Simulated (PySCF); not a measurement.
Isomers of C2H15NOSi4, mass 181.023 u with the commonest isotopes. Theory: PBE0/pcSseg-1 in PySCF (dipole) on a GFN2-xTB geometry, gas phase. One conformer each, none proved a minimum here; rigid rotors.

**Question.** Order these by radius of gyration √(Σ m r²/M), largest first.
A. `[CH3:1][SiH2:2][Si@H:3]([O:4][SiH3:5])[N:6]([CH3:7])[SiH3:8]` with C1–Si2–Si3–O4 161°, Si2–Si3–O4–Si5 -68°, Si2–Si3–N6–C7 -144°
B. `[CH3:1][SiH2:2][SiH2:3][Si@:4]([CH3:5])([OH:6])[SiH2:7][NH2:8]` with C1–Si2–Si3–Si4 -58°, Si2–Si3–Si4–C5 161°, Si3–Si4–O6–H 177°, Si3–Si4–Si7–N8 57°, Si4–Si7–N8–H -43° and 179°
C. `[CH3:1][CH2:2][SiH2:3][O:4][Si@@H:5]([NH2:6])[SiH2:7][SiH3:8]` with C1–C2–Si3–O4 -56°, C2–Si3–O4–Si5 23°, Si3–O4–Si5–N6 -51°, O4–Si5–N6–H 179° and -42°, O4–Si5–Si7–Si8 80°

**Answer.** C (2.605 Å), B (2.499 Å), A (2.395 Å).

**Question.** Order these by rotational constant B, smallest first.
A. `[CH3:1][SiH2:2][Si@H:3]([O:4][SiH3:5])[N:6]([CH3:7])[SiH3:8]` with C1–Si2–Si3–O4 161°, Si2–Si3–O4–Si5 -68°, Si2–Si3–N6–C7 -144°
B. `[CH3:1][SiH2:2][SiH2:3][Si@:4]([CH3:5])([OH:6])[SiH2:7][NH2:8]` with C1–Si2–Si3–Si4 -58°, Si2–Si3–Si4–C5 161°, Si3–Si4–O6–H 177°, Si3–Si4–Si7–N8 57°, Si4–Si7–N8–H -43° and 179°
C. `[CH3:1][CH2:2][SiH2:3][O:4][Si@@H:5]([NH2:6])[SiH2:7][SiH3:8]` with C1–C2–Si3–O4 -56°, C2–Si3–O4–Si5 23°, Si3–O4–Si5–N6 -51°, O4–Si5–N6–H 179° and -42°, O4–Si5–Si7–Si8 80°

**Answer.** C (499.6 MHz), B (606.0 MHz), A (778.6 MHz).

**Question.** Order these by rotational constant A, largest first.
A. `[CH3:1][CH2:2][SiH2:3][O:4][Si@@H:5]([NH2:6])[SiH2:7][SiH3:8]` with C1–C2–Si3–O4 -56°, C2–Si3–O4–Si5 23°, Si3–O4–Si5–N6 -51°, O4–Si5–N6–H 179° and -42°, O4–Si5–Si7–Si8 80°
B. `[CH3:1][SiH2:2][Si@H:3]([O:4][SiH3:5])[N:6]([CH3:7])[SiH3:8]` with C1–Si2–Si3–O4 161°, Si2–Si3–O4–Si5 -68°, Si2–Si3–N6–C7 -144°
C. `[CH3:1][SiH2:2][SiH2:3][Si@:4]([CH3:5])([OH:6])[SiH2:7][NH2:8]` with C1–Si2–Si3–Si4 -58°, Si2–Si3–Si4–C5 161°, Si3–Si4–O6–H 177°, Si3–Si4–Si7–N8 57°, Si4–Si7–N8–H -43° and 179°

**Answer.** A (1360 MHz), C (1169 MHz), B (964.9 MHz).

```tsv
SMILES	point group	Ia (u·Å²)	Ib (u·Å²)	Ic (u·Å²)	κ	μa (D)	μb (D)	μc (D)
C[SiH2][SiH2][Si@](C)(O)[SiH2]N	C1	432.43	833.96	994.38	-0.70	1.02	0.05	0.86
C[SiH2][Si@H](O[SiH3])N(C)[SiH3]	C1	523.75	649.11	903.69	0.08	0.30	1.08	0.03
CC[SiH2]O[Si@@H](N)[SiH2][SiH3]	C1	371.54	1011.66	1072.74	-0.94	1.14	1.76	0.47
```

Time and hardware: 3 timed runs behind this (PBE0/pcSseg-1 NMR shielding; inputs of 23 atoms) needed 70 s to 3.4 min of wall time each, on one thread of various Arm Neoverse and Intel Xeon processors. The hosts were shared with other jobs.
